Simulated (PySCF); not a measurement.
From one molecule to another.

First species: C6H6F3N.
Structure used (GFN2-xTB), in Å, numbered top down from 1:
```
atom  x, y, z in Å
C1    -0.239    0.979    1.067
C2    -0.248    0.125   -0.155
C3     0.828   -0.422   -0.714
C4     2.218   -0.255   -0.193
F5     2.598    1.036   -0.101
F6     2.394   -0.776    1.037
F7     3.113   -0.854   -0.989
C8    -1.608   -0.105   -0.764
C9    -2.398   -0.951    0.100
N10   -3.016   -1.615    0.793
H11   -0.441    2.014    0.790
H12    0.712    0.945    1.588
H13   -1.026    0.656    1.748
H14    0.771   -1.032   -1.603
H15   -2.136    0.848   -0.873
H16   -1.531   -0.584   -1.743
```

Second species: C6H6F3N.
Geometry (GFN2-xTB, Å), atoms numbered from 1 in this order:
```xyz
16
C6H6F3N angstrom
F     -2.074    0.712   -1.355
C     -2.154    0.485   -0.040
F     -1.861    1.650    0.568
F     -3.447    0.238    0.230
C     -1.250   -0.645    0.425
C      0.180   -0.367    0.098
C      1.019   -0.986   -0.794
C      2.264   -0.333   -0.717
C      2.144    0.662    0.212
N      0.880    0.633    0.706
H     -1.405   -0.755    1.503
H     -1.576   -1.557   -0.076
H      0.768   -1.814   -1.426
H      3.142   -0.575   -1.283
H      2.860    1.381    0.557
H      0.503    1.278    1.381
```

Levels: PBE0/def2-SVPD for dipole moment, HOMO energy, LUMO energy, HOMO–LUMO gap, static isotropic polarisability and electronic spatial extent ⟨r²⟩ about the centre of nuclear charge; TDDFT PBE0/def2-SVPD for lowest singlet excitation; TDA PBE0/def2-SVPD for lowest triplet excitation (Tamm–Dancoff); GFN2-xTB for rotational constant A and rotational constant C. Geometries: GFN2-xTB. All species are isolated and taken at one optimised geometry, non-relativistic unless stated. Electronic properties by PySCF.

Dipoles, sizes and rotational constants follow the conformer. The torsions of the flexible species, by atom-mapped SMILES:
- `[CH3:1]/[C:2](=[CH:3]\[C:4]([F:5])([F:6])[F:7])[CH2:8][C:9]#[N:10]`: C2–C3–C4–F5 -57°, C1–C2–C8–C9 -70°
- `[F:1][C:2]([F:3])([F:4])[CH2:5][c:6]1[cH:7][cH:8][cH:9][nH:10]1`: F1–C2–C5–C6 59°, C2–C5–C6–C7 -112°

Values for the first species:

```
Dipole moment                                                     : 3.45 D
HOMO energy                                                       : -8.64 eV
LUMO energy                                                       : -1.31 eV
HOMO–LUMO gap                                                     : 7.33 eV
Lowest singlet excitation                                         : 6.93 eV
Lowest triplet excitation (Tamm–Dancoff)                          : 4.15 eV
Static isotropic polarisability                                   : 76.7 au
Electronic spatial extent ⟨r²⟩ about the centre of nuclear charge : 1716 bohr²
Rotational constant A                                             : 2.794 GHz
Rotational constant C                                             : 0.642 GHz
```

(1) Estimate the same properties for the second species, and the change in each.

Results:

(1) 
```json
{"property": "dipole moment", "first": "3.45 D", "second": "2.07 D", "second less first": "-1.38 D"}
{"property": "HOMO energy", "first": "-8.64 eV", "second": "-6.35 eV", "second less first": "+2.29 eV"}
{"property": "LUMO energy", "first": "-1.31 eV", "second": "0.39 eV", "second less first": "+1.70 eV"}
{"property": "HOMO–LUMO gap", "first": "7.33 eV", "second": "6.74 eV", "second less first": "-0.59 eV"}
{"property": "lowest singlet excitation", "first": "6.93 eV", "second": "5.74 eV", "second less first": "-1.19 eV"}
{"property": "lowest triplet excitation (Tamm–Dancoff)", "first": "4.15 eV", "second": "4.29 eV", "second less first": "+0.14 eV"}
{"property": "static isotropic polarisability", "first": "76.7 au", "second": "77.3 au", "second less first": "+0.6 au"}
{"property": "electronic spatial extent ⟨r²⟩ about the centre of nuclear charge", "first": "1716 bohr²", "second": "1465 bohr²", "second less first": "-251 bohr²"}
{"property": "rotational constant A", "first": "2.794 GHz", "second": "3.233 GHz", "second less first": "+0.439 GHz"}
{"property": "rotational constant C", "first": "0.642 GHz", "second": "0.765 GHz", "second less first": "+0.123 GHz"}
```

On the first: The polarisability is 11.37 Å³ as a volume (1 au = 0.148185 Å³), or 1.01 au for each of the 76 electrons. No computed singlet falls in the visible range (750 to 380 nm, 1.65 to 3.26 eV); S1 lies 3.67 eV above its blue end.

On the second: The 6 singlets span 5.74 to 6.85 eV, and their oscillator strengths add up to 0.26. The vertical singlet–triplet gap S1 − T1 is 1.45 eV (TDDFT singlet less Tamm–Dancoff triplet; S1: HOMO→LUMO, weight 0.76; T1: HOMO→LUMO, weight 0.48, beside HOMO→LUMO+1, weight 0.44).

Of two timed runs behind this (TDDFT PBE0/def2-SVPD; inputs of 16 atoms), the shorter took 55 s of wall time and the longer 71 s, on one thread of Arm Neoverse V1 or Arm Neoverse V2. The hosts were shared, so the times are rough.
